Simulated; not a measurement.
The gradient vanishes at this geometry of PH4 (point group D2d).

```xyz
5

P      0.0000     0.0000     0.0000
H      1.3965     0.0000    -0.4437
H      0.0000     1.3965     0.4437
H     -1.3965     0.0000    -0.4437
H      0.0000    -1.3965     0.4437
```
Charge 0, spin multiplicity 2.

Task: Is this stationary point a minimum or a saddle point for frozen-core MP2/6-31G, unrestricted as run? Give the evidence from the Hessian.

Result: First-order saddle, 1368i cm⁻¹. Modes (cm⁻¹): 1368i, 1017, 1066, 1066, 1426, 1778, 2057, 2057, 2194. The lowest imaginary mode moves mainly H2, H3, H4, H5. Stepping along it and relaxing lowers the energy by 19.5 kcal/mol: the bonds are kept, in a shape that is four-coordinate with largest angles of 171° and 99° (that point against this one: H–P 1.44/1.61 against 1.47 Å; sorted bond angles differing by up to 46°), and the point group is then C2v (first-order saddle, 651i cm⁻¹). Further pushes lead 11.6 kcal/mol lower still, to a shallow minimum of a very loose contact (lowest mode 31 cm⁻¹) (separated H3P + H (closest contact H···H 3.8 Å), P.[H]; Cs). At the final point <S²> of the reference = 0.75. At the end point: Which piece holds the spin is not read from the run. At the end point: Distances between the pieces and their soft modes are only loosely converged.
